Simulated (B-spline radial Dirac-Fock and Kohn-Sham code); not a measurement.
Lr⁸³⁺: eigenvalues, ΔSCF and the reference

System: the Lr⁸³⁺ ion in the configuration [Ar] 3d2.

The density-functional columns are spherical, spin-unpolarised Dirac-Kohn-Sham results without Breit or QED terms: −ε is minus the orbital energy of the initial state and ΔSCF the difference of two total energies. The reference in the last column comes from Dirac-Fock energy differences between relaxed states, corrected for Breit and QED terms. All numbers are from a radial atomic solver, in eV; a selection of levels is shown. The Kohn-Sham columns are given as differences from the reference. For the 1s level of heavy atoms much of the gap between ΔSCF and the reference is the Breit and QED part, -1105.1 eV here; for other levels the error of the functional can be larger.

```
level  LDA −ε − DF  LDA ΔSCF − DF  Dirac-Fock
    K       +115.6        +1122.6    160610.1
   L1       -209.7          +34.1     37509.3
   L2       -109.2         +200.8     36587.9
   L3       -178.2          +56.2     29748.8
   M1       -112.2          -13.4     14525.2
   M2        -58.3          +48.8     14144.1
   M3        -76.8          +14.9     12328.9
 M4,5        -94.5          +11.0     11695.1
```

Values without a named source are computed, but for edge energies of neutral atoms, which are taken from tables.
